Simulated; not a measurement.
Relaxation of GeH5Si (intended: SMILES [SiH3][GeH2]; torsions set: H3-Si1-Ge2-H6 = -60 deg). Method: PBE0/def2-TZVP, unrestricted.

Input:
```yaml
crystal:
  periodic: [false, false, false]
  atoms:
    - { symbol: Si, position_ang: [-0.9314, 0.2519, -0.0273] }
    - { symbol: Ge, position_ang: [1.3825, -0.0171, -0.5283] }
    - { symbol: H, position_ang: [-1.707, -0.5338, -0.989] }
    - { symbol: H, position_ang: [-1.2608, 1.6703, -0.1742] }
    - { symbol: H, position_ang: [-1.2975, -0.1778, 1.3256] }
    - { symbol: H, position_ang: [1.6808, -1.547, -0.3956] }
    - { symbol: H, position_ang: [2.1335, 0.3537, 0.789] }
basis:
  gaussian: { orbitals: def2-TZVP }
hamiltonian:
  xc: pbe0
magnetization:
  spin_polarized: true
  initial_magnetization: 1
relax:
  f_tol: 0.004
  max_steps: 150
  escape_saddle: false
```

Output:

```
[...]
integrals: 0.04 GiB planned
889 factors; their error is unknown
mean field: 0.55 GiB planned
mean field evaluation 1: about -64464.4350 eV, gradient 1.3e1 eV
mean field evaluation 2: about -64464.7452 eV, gradient 1.3e1 eV
mean field evaluation 4: about -64465.1882 eV, gradient 5.1e-1 eV
mean field evaluation 8: about -64465.4950 eV, gradient 9.0e-2 eV
mean field evaluation 16: about -64465.4951 eV, gradient 4.8e-5 eV
mean field -64465.49505716 eV, -2369.0632470687 hartree, gradient 4.8e-5 eV, S^2 0.753223; 0 other end points of the search recorded, 0 dependent functions left out
the calculation of the forces begins
reference -64465.49508748 eV, -2369.0632481830 hartree; 26, 25 occupied and 89, 90 virtual orbitals, 889 factors
relax step   1: F+E_penalty+E_count = -64465.49505716 eV  Δ(F+E_penalty+E_count) = +0.000e0 eV  max|allowed force component| = 1.141e0 eV/Å  Δτ_max = 0.0000 Å  (28 SCF iters, accepted)
these checks for a lower state are left out or cut short: starts, cluster_reference, orbital_swaps, neighbouring_geometries, increment
integrals: 0.04 GiB planned
889 factors; their error is unknown
mean field: 0.55 GiB planned
mean field -64465.67113554 eV, -2369.0697178299 hartree, gradient 1.2e-5 eV, S^2 0.753256; 0 other end points of the search recorded, 0 dependent functions left out
the calculation of the forces begins
reference -64465.67116632 eV, -2369.0697189609 hartree; 26, 25 occupied and 89, 90 virtual orbitals, 889 factors
relax step   2: F+E_penalty+E_count = -64465.67113554 eV  Δ(F+E_penalty+E_count) = -1.761e-1 eV  max|allowed force component| = 5.081e-1 eV/Å  Δτ_max = 0.1967 Å  (30 SCF iters, accepted)
these checks for a lower state are left out or cut short: starts, cluster_reference, orbital_swaps, neighbouring_geometries, increment
integrals: 0.04 GiB planned
889 factors; their error is unknown
mean field: 0.55 GiB planned
mean field -64465.70297066 eV, -2369.0708877487 hartree, gradient 5.0e-5 eV, S^2 0.753217; 0 other end points of the search recorded, 0 dependent functions left out
the calculation of the forces begins
reference -64465.70300134 eV, -2369.0708888765 hartree; 26, 25 occupied and 89, 90 virtual orbitals, 889 factors
relax step   3: F+E_penalty+E_count = -64465.70297066 eV  Δ(F+E_penalty+E_count) = -3.184e-2 eV  max|allowed force component| = 2.253e-1 eV/Å  Δτ_max = 0.0537 Å  (28 SCF iters, accepted)
these checks for a lower state are left out or cut short: starts, cluster_reference, orbital_swaps, neighbouring_geometries, increment
integrals: 0.04 GiB planned
889 factors; their error is unknown
mean field: 0.55 GiB planned
mean field evaluation 32: about -64465.7187 eV, gradient 3.6e-4 eV
mean field -64465.71873365 eV, -2369.0714670280 hartree, gradient 2.1e-5 eV, S^2 0.753439; 0 other end points of the search recorded, 0 dependent functions left out
the calculation of the forces begins
reference -64465.71876486 eV, -2369.0714681749 hartree; 26, 25 occupied and 89, 90 virtual orbitals, 889 factors
relax step   4: F+E_penalty+E_count = -64465.71873365 eV  Δ(F+E_penalty+E_count) = -1.576e-2 eV  max|allowed force component| = 8.763e-2 eV/Å  Δτ_max = 0.1099 Å  (29 SCF iters, accepted)
these checks for a lower state are left out or cut short: starts, cluster_reference, orbital_swaps, neighbouring_geometries, increment
integrals: 0.04 GiB planned
889 factors; their error is unknown
mean field: 0.55 GiB planned
mean field -64465.72071380 eV, -2369.0715397973 hartree, gradient 4.6e-5 eV, S^2 0.753378; 0 other end points of the search recorded, 0 dependent functions left out
the calculation of the forces begins
reference -64465.72074507 eV, -2369.0715409463 hartree; 26, 25 occupied and 89, 90 virtual orbitals, 889 factors
relax step   5: F+E_penalty+E_count = -64465.72071380 eV  Δ(F+E_penalty+E_count) = -1.980e-3 eV  max|allowed force component| = 4.460e-2 eV/Å  Δτ_max = 0.0363 Å  (27 SCF iters, accepted)
these checks for a lower state are left out or cut short: starts, cluster_reference, orbital_swaps, neighbouring_geometries, increment
integrals: 0.04 GiB planned
889 factors; their error is unknown
mean field: 0.55 GiB planned
mean field -64465.72104704 eV, -2369.0715520438 hartree, gradient 4.9e-5 eV, S^2 0.753395; 0 other end points of the search recorded, 0 dependent functions left out
the calculation of the forces begins
reference -64465.72107836 eV, -2369.0715531944 hartree; 26, 25 occupied and 89, 90 virtual orbitals, 889 factors
relax step   6: F+E_penalty+E_count = -64465.72104704 eV  Δ(F+E_penalty+E_count) = -3.332e-4 eV  max|allowed force component| = 1.568e-2 eV/Å  Δτ_max = 0.0245 Å  (27 SCF iters, accepted)
these checks for a lower state are left out or cut short: starts, cluster_reference, orbital_swaps, neighbouring_geometries, increment
integrals: 0.04 GiB planned
889 factors; their error is unknown
mean field: 0.55 GiB planned
mean field -64465.72116153 eV, -2369.0715562511 hartree, gradient 4.7e-5 eV, S^2 0.753388; 0 other end points of the search recorded, 0 dependent functions left out
the calculation of the forces begins
reference -64465.72119285 eV, -2369.0715574020 hartree; 26, 25 occupied and 89, 90 virtual orbitals, 889 factors
relax step   7: F+E_penalty+E_count = -64465.72116153 eV  Δ(F+E_penalty+E_count) = -1.145e-4 eV  max|allowed force component| = 4.789e-3 eV/Å  Δτ_max = 0.0153 Å  (27 SCF iters, accepted)
these checks for a lower state are left out or cut short: starts, cluster_reference, orbital_swaps, neighbouring_geometries, increment
integrals: 0.04 GiB planned
889 factors; their error is unknown
mean field: 0.55 GiB planned
mean field -64465.72122879 eV, -2369.0715587229 hartree, gradient 4.8e-5 eV, S^2 0.753386; 0 other end points of the search recorded, 0 dependent functions left out
the calculation of the forces begins
reference -64465.72126014 eV, -2369.0715598747 hartree; 26, 25 occupied and 89, 90 virtual orbitals, 889 factors
relax step   8: F+E_penalty+E_count = -64465.72122879 eV  Δ(F+E_penalty+E_count) = -6.726e-5 eV  max|allowed force component| = 9.861e-3 eV/Å  Δτ_max = 0.0256 Å  (27 SCF iters, accepted)
these checks for a lower state are left out or cut short: starts, cluster_reference, orbital_swaps, neighbouring_geometries, increment
integrals: 0.04 GiB planned
889 factors; their error is unknown
mean field: 0.55 GiB planned
mean field -64465.72123582 eV, -2369.0715589810 hartree, gradient 5.2e-5 eV, S^2 0.753387; 0 other end points of the search recorded, 0 dependent functions left out
the calculation of the forces begins
reference -64465.72126716 eV, -2369.0715601329 hartree; 26, 25 occupied and 89, 90 virtual orbitals, 889 factors
relax step   9: F+E_penalty+E_count = -64465.72123582 eV  Δ(F+E_penalty+E_count) = -7.024e-6 eV  max|allowed force component| = 3.681e-3 eV/Å  Δτ_max = 0.0024 Å  (21 SCF iters, accepted)
integrals: 0.04 GiB planned
889 factors; their error is unknown
mean field: 0.55 GiB planned
mean field evaluation 64: about -64465.4092 eV, gradient 1.8e0 eV
mean field -64465.72123582 eV, -2369.0715589810 hartree, gradient 5.2e-5 eV, S^2 0.753387; 1 other end points of the search recorded, 0 dependent functions left out
the calculation of the forces begins
reference -64465.72126716 eV, -2369.0715601329 hartree; 26, 25 occupied and 89, 90 virtual orbitals, 889 factors
Total energy: -64465.72126716 eV, -2369.0715601329 hartree
Atom 0 at    -0.967023     0.236815    -0.009801 Å, force    -0.003681     0.000254    -0.000494 eV/Å
Atom 1 at     1.344503    -0.161494    -0.351608 Å, force     0.000505    -0.000849     0.001711 eV/Å
Atom 2 at    -1.733877    -0.454448    -1.078664 Å, force     0.001709     0.001671     0.002466 eV/Å
Atom 3 at    -1.217418     1.699059    -0.095658 Å, force     0.000214    -0.002504     0.000287 eV/Å
Atom 4 at    -1.444526    -0.252732     1.313628 Å, force     0.001693     0.000930    -0.002908 eV/Å
Atom 5 at     1.740931    -1.650605    -0.401517 Å, force     0.000087     0.001488     0.000154 eV/Å
Atom 6 at     2.277510     0.583605     0.623820 Å, force    -0.000529    -0.000991    -0.001215 eV/Å
Dipole moment:    -0.032637     0.005733     0.004650 e Å
```

Vibrations at the relaxed geometry, end of the output:

```
the calculation of the forces begins
reference -64465.72125256 eV, -2369.0715595963 hartree; 26, 25 occupied and 89, 90 virtual orbitals, 889 factors
Total energy: -64465.72127004 eV, -2369.0715602388 hartree
Atom 0 at    -0.967023     0.236815    -0.009801 Å, force    -0.003677     0.000236    -0.000453 eV/Å
Atom 1 at     1.344503    -0.161494    -0.351608 Å, force     0.000536    -0.000836     0.001659 eV/Å
Atom 2 at    -1.733877    -0.454448    -1.078664 Å, force     0.001706     0.001671     0.002456 eV/Å
Atom 3 at    -1.217418     1.699059    -0.095658 Å, force     0.000218    -0.002490     0.000283 eV/Å
Atom 4 at    -1.444526    -0.252732     1.313628 Å, force     0.001681     0.000928    -0.002912 eV/Å
Atom 5 at     1.740931    -1.650605    -0.401517 Å, force     0.000086     0.001511     0.000187 eV/Å
Atom 6 at     2.277510     0.583605     0.623820 Å, force    -0.000549    -0.001019    -0.001221 eV/Å
Dipole moment:    -0.032637     0.005733     0.004652 e Å
Vibrations: 115.21 342.18 369.36 394.41 556.04 600.30 827.02 887.85 933.95 937.83 2110.01 2133.91 2203.09 2227.78 2236.10 cm⁻¹, zero-point energy 1.046118 eV
```

Outcome: the intended bonds are there; minimum. <S²> = 0.75. Bonds are judged by distance (1.2 times the sum of covalent radii, 1.32 for bridging hydrogen, 1.5 where pieces are held stiffly; atoms across a flat four-ring of two O, N, S or halogen bridges, and doubly bridged s-block atoms, are not joined).
